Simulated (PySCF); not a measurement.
Choosing a molecule for a target property.

Each SMILES stands for a single optimised conformer of the isolated species, non-relativistic unless stated. Electronic properties by PySCF.

The conformers computed, where there is a choice (atom-mapped SMILES and torsion angles):
- `[CH2:1]=[N:2][SiH2:3][CH2:4][CH3:5]`: C1–N2–Si3–C4 120°, N2–Si3–C4–C5 61°
- `[CH3:1]/[CH:2]=[N:3]\[SiH2:4][CH3:5]`: C2–N3–Si4–C5 115°
- `[O:1]=[P:2]1([PH2:3])[CH2:4][CH2:5]1`: H–P3–P2–O1 -47°, H–P3–P2–O1 45°
- `[NH2:1][SiH:2]1[CH2:3][CH2:4][CH2:5]1`: H–N1–Si2–C3 177°, H–N1–Si2–C3 -43°
- `[CH3:1][NH:2][SiH:3]1[CH2:4][CH2:5]1`: C1–N2–Si3–C4 95°

Question: Wanted: HOMO energy between -10 eV and -8.7 eV (wB97X-D/def2-SVPD) and lowest singlet excitation above 4.2 eV (TDDFT wB97X-D/def2-SVPD), at GFN2-xTB geometries. Which candidate meets both?
A. `C=N[SiH2]CC`
B. `C(#N)[N+]#[C-]`
C. `N(=C/C)/[SiH2]C`
D. `O=P1(P)CC1`

Answer: D. Computed values:
```csv
species,HOMO energy,lowest singlet excitation
C(#N)[N+]#[C-],-12.32 eV,6.18 eV
O=P1(P)CC1,-9.09 eV,5.82 eV
C=N[SiH2]CC,-8.80 eV,4.04 eV
N(=C/C)/[SiH2]C,-8.59 eV,4.27 eV
```

Question: Wanted: static isotropic polarisability below 50 au (wB97X-D/def2-SVPD) and HOMO–LUMO gap above 10.7 eV (wB97X-D/def2-SVPD), at GFN2-xTB geometries. Which candidate meets both?
A. `[C-]#[N+]C#N`
B. `C1C[SiH](N)C1`
C. `C#C[C@@]1(F)CC[S@@]1=O`
D. `C=N[SiH2]CC`
E. `O=P1(P)CC1`

Answer: A. Computed values:
```
               species  static isotropic polarisability  HOMO–LUMO gap
          [C-]#[N+]C#N                          33.6 au       11.94 eV
         C1C[SiH](N)C1                          67.6 au       11.01 eV
           C=N[SiH2]CC                          71.8 au        9.86 eV
            O=P1(P)CC1                          75.5 au       10.35 eV
C#C[C@@]1(F)CC[S@@]1=O                          80.8 au        9.66 eV
```

Question: Wanted: lowest triplet excitation (Tamm–Dancoff) below 3.7 eV (TDA wB97X-D/def2-SVPD) and smallest rotational constant below 4 GHz (GFN2-xTB), at GFN2-xTB geometries. Which candidate meets both?
A. `CC1=CN=NN1`
B. `[C-]#[N+]C#N`
C. `C#C[C@@]1(F)CC[S@@]1=O`
D. `N[SiH]1CCC1`
E. `[SiH3]N=C(C)C`
F. `C=N[SiH2]CC`

Answer: F. Computed values:
```csv
species,lowest triplet excitation (Tamm–Dancoff),smallest rotational constant
C=N[SiH2]CC,3.48 eV,1.939 GHz
[SiH3]N=C(C)C,3.92 eV,1.820 GHz
C#C[C@@]1(F)CC[S@@]1=O,4.09 eV,1.373 GHz
CC1=CN=NN1,4.66 eV,2.648 GHz
[C-]#[N+]C#N,5.14 eV,5.286 GHz
N[SiH]1CCC1,6.25 eV,2.523 GHz
```

Question: Wanted: dipole moment above 3 D (wB97X-D/def2-SVPD) and electronic spatial extent ⟨r²⟩ about the centre of nuclear charge above 715 bohr² (wB97X-D/def2-SVPD), at GFN2-xTB geometries. Which candidate meets both?
A. `CN[SiH]1CC1`
B. `O=P1(P)CC1`
C. `C(/C)=N/[SiH2]C`
D. `[C-]#[N+]C#N`
E. `C=N[SiH2]CC`
F. `CC(C)=N[SiH3]`
G. `C([C@@]1(F)CC[S@@]1=O)#C`

Answer: G. Computed values:
```
                 species  dipole moment  electronic spatial extent ⟨r²⟩ about the centre of nuclear charge
            [C-]#[N+]C#N         0.88 D                                                          225 bohr²
             C=N[SiH2]CC         1.23 D                                                          692 bohr²
             CN[SiH]1CC1         1.40 D                                                          646 bohr²
         C(/C)=N/[SiH2]C         1.92 D                                                          720 bohr²
           CC(C)=N[SiH3]         2.29 D                                                          710 bohr²
              O=P1(P)CC1         3.45 D                                                          661 bohr²
C([C@@]1(F)CC[S@@]1=O)#C         4.83 D                                                          983 bohr²
```

Timing: 9 timed runs behind this (TDDFT wB97X-D/def2-SVPD; inputs of 4 to 14 atoms) took 2.8 to 60 s of wall time each (median 49 s), on one thread of various Arm Neoverse and Intel Xeon processors (where recorded). Some hosts were shared, so the times are rough.
